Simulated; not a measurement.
A set of 12 reactions (ligand exchange), with CCSD(T)/CBS values in kJ/mol:

```tsv
reaction	ΔE
`C[Si](N)(N)[SiH3]` + `CCSS` → `CCSS[SiH3]` + `C[SiH](N)N`	-66.7
`[GeH3][SiH2][GeH3]` + `BS` → `B[S][GeH3]` + `[SiH3][GeH3]`	-16.2
`BO[SiH]([SiH3])Cl` + CH₃NH₂ → `CN[SiH]([SiH3])Cl` + `BO`	23.0
`[SiH3][SiH3]` + `[OH][Al]([OH])[SH]` → `[OH][Al]([SH])[O][SiH3]` + SiH₄	-109.3
`C[O][AlH][GeH3]` + `NC#CO` → `NC#C[O][GeH3]` + `C[O][AlH2]`	1.3
`C#[C][InH2]` + H–F → `[F][InH2]` + `C#C`	-43.1
`F[SiH](F)O[SiH2]S` + `O[SiH2]F` → `F[SiH2]O[SiH](F)F` + `O[SiH2]S`	-1.7
`C[N]([SiH2]Cl)[GeH2][Cl]` + `NC[SiH3]` → `[SiH3]CN[SiH2]Cl` + `C[NH][GeH2][Cl]`	3.4
`FC[SiH2][AlH][Cl]` + NH₃ → `[NH2][AlH][Cl]` + `FC[SiH3]`	-68.0
`[AlH2]/[N]=C\[SiH3]` + `NC[SiH2]N` → `NC[SiH2][NH][AlH2]` + `N=C[SiH3]`	-24.8
`[AlH2][SiH2][GeH3]` + CH₃OH → `CO[SiH2][AlH2]` + GeH₄	-49.1
`FB[O][GeH3]` + `N[SiH3]` → `FBN[SiH3]` + `[OH][GeH3]`	23.1
```

Gas-phase electronic energies from the program, PBE0-D4/def2-TZVP geometries. CCSD(T)/CBS is the MP2 limit (def2-TZVPP, def2-QZVPP) plus CCSD(T) − MP2 in def2-TZVPP, frozen cores. This one scheme is used for every species. Functionals use def2-TZVPP. def2 core potentials past Kr. For Ge, In outer-core shells are correlated without core-valence functions, which leaves a few kJ/mol of doubt a bond. Scalar relativity is left out up to krypton. One conformer a species, not always the lowest. Close contacts that the SMILES don't draw, and that count in the energies: Al···F 2.02 Å in `FC[SiH2][AlH][Cl]`.

Q: Give the mean, mean absolute and largest difference (level minus CCSD(T)/CBS, kJ/mol) for: PBE-D4, r2SCAN-D4, PBE0-D4, ωB97X-V, B2PLYP, PBE, HF/def2-TZVPP, SCS-MP2/def2-TZVPP, CCSD/def2-TZVPP, CCSD(T)/def2-TZVPP, HF/def2-QZVPP, SCS-MP2/def2-QZVPP, MP2/CBS(def2), CCSD/CBS(def2). (Estimate.)

A: The calculation gave: 
```json
{"level": "PBE-D4", "mean": "6.2", "mean absolute": "10.6", "largest": "26.6"}
{"level": "r2SCAN-D4", "mean": "1.1", "mean absolute": "4.1", "largest": "-11.1"}
{"level": "PBE0-D4", "mean": "5.0", "mean absolute": "6.8", "largest": "17.1"}
{"level": "ωB97X-V", "mean": "-1.1", "mean absolute": "3.0", "largest": "-8.1"}
{"level": "B2PLYP", "mean": "-3.0", "mean absolute": "5.0", "largest": "-11.1"}
{"level": "PBE", "mean": "5.7", "mean absolute": "10.5", "largest": "27.0"}
{"level": "HF/def2-TZVPP", "mean": "-9.5", "mean absolute": "13.7", "largest": "-30.3"}
{"level": "SCS-MP2/def2-TZVPP", "mean": "-4.8", "mean absolute": "6.8", "largest": "-17.2"}
{"level": "CCSD/def2-TZVPP", "mean": "-0.6", "mean absolute": "3.3", "largest": "7.6"}
{"level": "CCSD(T)/def2-TZVPP", "mean": "0.4", "mean absolute": "2.2", "largest": "9.3"}
{"level": "HF/def2-QZVPP", "mean": "-10.2", "mean absolute": "14.6", "largest": "-32.5"}
{"level": "SCS-MP2/def2-QZVPP", "mean": "-5.3", "mean absolute": "6.2", "largest": "-15.6"}
{"level": "MP2/CBS(def2)", "mean": "-3.0", "mean absolute": "4.2", "largest": "-10.6"}
{"level": "CCSD/CBS(def2)", "mean": "-1.0", "mean absolute": "1.6", "largest": "-5.2"}
```

The largest T1 diagnostic in the set is 0.016, for `[F][InH2]` (customary mark 0.02).

CCSD(T)/CBS is a level of theory with its own doubt, and the functionals carry their triple-zeta basis error, so these figures describe this set and don't rank the functionals.

Wall-clock times of runs on species here (2 to 15 atoms): PBE-D4/def2-TZVPP single point (48 runs), 0.2 to 12 s each on 2 to 4 threads, plus one NVIDIA H100 GPU for 2 of the runs; r2SCAN-D4/def2-TZVPP single point (48 runs), 0.5 to 15 s each on 2 to 4 threads, plus one NVIDIA H100 GPU for 2 of the runs; wB97X-V/def2-TZVPP single point (48 runs), 0.4 to 22 s each on 2 to 4 threads, plus one NVIDIA H100 GPU for 2 of the runs; CCSD(T)/def2-QZVPP single point (12 runs), 0.75 to 87 s each on 2 to 4 threads, plus one NVIDIA H100 GPU for one of the runs; PBE0-D4/def2-TZVP relaxation (48 runs), 0.76 s to 3.1 min each on 2 to 4 threads, plus one NVIDIA H100 GPU for 2 of the runs; PBE0-D4/def2-TZVP vibrational analysis (37 runs), 1.2 s to 9.5 min each on 2 to 4 threads. They ran on various AMD EPYC, Arm Neoverse and Intel Xeon processors (where recorded). Some hosts and some GPUs were shared, and the program was a development build.
